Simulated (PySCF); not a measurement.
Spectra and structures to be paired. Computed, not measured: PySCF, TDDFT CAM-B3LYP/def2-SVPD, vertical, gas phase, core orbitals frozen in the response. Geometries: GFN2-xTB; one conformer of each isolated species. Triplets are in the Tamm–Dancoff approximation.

A. `C=CC1=NN=C(C)O1`
B. `C1=NN=C(C2CC2)O1`
C. `C=CC1=PC=CS1`
D. `CNC(=O)/C=C\C#N`
E. `Fc1cc(F)c(F)c(F)c1F`

Lowest singlet levels (six at most, fewer where fewer were computed) with oscillator strengths:

1. 5.40 eV (f 0.013); 5.99 eV (f 0.000); 6.24 eV (f 0.000); 6.29 eV (f 0.002); 7.16 eV (f 0.603); 7.19 eV (f 0.582); T1 4.06 eV
2. 4.10 eV (f 0.274); 4.73 eV (f 0.062); 4.99 eV (f 0.006); 5.65 eV (f 0.000); 5.96 eV (f 0.125); 6.22 eV (f 0.000); T1 2.32 eV
3. 4.45 eV (f 0.010); 4.93 eV (f 0.024); 5.99 eV (f 0.342); 6.38 eV (f 0.007); 7.07 eV (f 0.002); 7.11 eV (f 0.004); T1 3.50 eV
4. 5.26 eV (f 0.001); 5.40 eV (f 0.490); 6.65 eV (f 0.008); 6.84 eV (f 0.007); 7.02 eV (f 0.003); 7.21 eV (f 0.060); T1 3.32 eV
5. 5.85 eV (f 0.000); 6.42 eV (f 0.303); 6.91 eV (f 0.014); 7.33 eV (f 0.000); 7.51 eV (f 0.000); 7.67 eV (f 0.107); T1 4.49 eV

Problem. Which spectrum belongs to which structure?

Solution. 1 = E, 2 = C, 3 = D, 4 = A, 5 = B.
- A: S1 at 5.26 eV, HOMO-1→LUMO (93%); Löwdin shares by element: HOMO carbon 46% or more, nitrogen 16% or more (atoms not listed hold the other 38%); LUMO carbon 55% or more, nitrogen 14% or more (atoms not listed hold the other 31%); HOMO -8.46 and LUMO -0.44 eV; point group Cs.
- B: S1 at 5.85 eV, HOMO-1→LUMO (96%); Löwdin shares by element: HOMO nitrogen 34%, carbon 33% or more (atoms not listed hold the other 33%); LUMO carbon 38% or more, oxygen 19%, nitrogen 13% or more (atoms not listed hold the other 30%); HOMO -8.87 and LUMO 0.66 eV; point group Cs, 3 of its 6 listed states under f = 0.0005.
- C: S1 at 4.10 eV, HOMO→LUMO (94%); Löwdin shares by element: HOMO carbon 53% or more, phosphorus 21% (atoms not listed hold the other 27%); LUMO carbon 31% or more, phosphorus 24%, sulfur 15% (atoms not listed hold the other 30%); HOMO -7.56 and LUMO -0.99 eV; point group Cs, 2 of its 6 listed states under f = 0.0005.
- D: S1 at 4.45 eV, HOMO-1→LUMO (82%); Löwdin shares by element: HOMO nitrogen 44% or more, oxygen 26%, carbon 17% or more; LUMO carbon 61% or more, nitrogen 13% or more (atoms not listed hold the other 26%); HOMO -9.20 and LUMO -1.38 eV.
- E: S1 at 5.40 eV, HOMO→LUMO (67%), HOMO-1→LUMO+1 (32%); Löwdin shares by element: HOMO carbon 64% or more (atoms not listed hold the other 36%); LUMO carbon 66% or more (atoms not listed hold the other 34%); HOMO -9.16 and LUMO -0.21 eV; point group C2v, 2 of its 6 listed states under f = 0.0005.
A and E have S1 within 0.15 eV of each other; their strongest listed levels stand at 5.40 eV (f 0.490) and 7.16 eV (f 0.603).

Cost: 5 timed runs behind this (TDDFT CAM-B3LYP/def2-SVPD; inputs of 12 to 14 atoms) took 40 to 83 s of wall time each (median 44 s), on one thread of Intel Xeon Platinum 8259CL (where recorded). Some hosts were shared with other jobs, which can slow a run.
